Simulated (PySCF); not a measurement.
The gradient vanishes at this geometry of [CH4]+ (point group C4v).

```xyz
5

C      0.0000     0.0000     0.2043
H      1.1059     0.0000    -0.0538
H      0.0000     1.1059    -0.0538
H     -1.1059     0.0000    -0.0538
H      0.0000    -1.1059    -0.0538
```
Charge +1, spin multiplicity 2.

Task: A frequency calculation with PBE-D3(BJ)/def2-SVP, unrestricted, density fitting as run in PySCF follows. What does it show?

Result: Saddle of order 3, 1208i, 376i, 376i cm⁻¹. Vibrational wavenumbers (cm⁻¹): 1208i, 376i, 376i, 545, 1299, 2677, 2770, 2990, 2990. The lowest imaginary mode moves mainly H2, H3, H4, H5. Stepping along it and relaxing lowers the energy by 73.9 kJ/mol: the bonds are kept, in a shape that is four-coordinate with largest angles of 142° and 142° (that point against this one: sorted bond angles differing by up to 12°), and the point group is then D2d (minimum). Grid noise in these wavenumbers is a few cm⁻¹. At the final point <S²> = 0.75.
